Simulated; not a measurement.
Energy difference R1 → P1 + P2, each structure at its B3LYP-D3(BJ)/def2-SVP stationary point, reached from a drawn start (curvature not checked).
R1, Cl3La (SMILES [Cl][La]([Cl])[Cl]) (charge 0, multiplicity 1, Z-matrix in Å and degrees):
```
La
Cl 1 2.6183
Cl 1 2.6183 2 117.76
Cl 1 2.6184 2 117.74 3 150.56
```
P1, Cl2La (SMILES [Cl][La][Cl]) (charge 0, multiplicity 2, Z-matrix in Å and degrees):
```
La
Cl 1 2.5972
Cl 1 2.5972 2 116.35
```
P2: Cl atom, charge 0, multiplicity 2.

P less R. No zero-point or thermal terms; singlets are restricted closed shells; open shells are unrestricted; no spin–orbit coupling. The spin states of the d-block species are the ones drawn and need not be the lowest.

Cores are frozen in the correlated methods.

Programs: an electronic-structure code. All values are computed, each at the level named. Elements past Kr take the def2 small-core potentials, without spin–orbit coupling.

Q: Predict the reaction energy from wB97M-V/def2-TZVPP.

A: 124.6 kcal/mol

Q: Predict the reaction energy from MP2/def2-QZVPP.

A: 128.1 kcal/mol

Q: Predict the reaction energy from wB97X-V/def2-TZVPP.

A: 125.9 kcal/mol
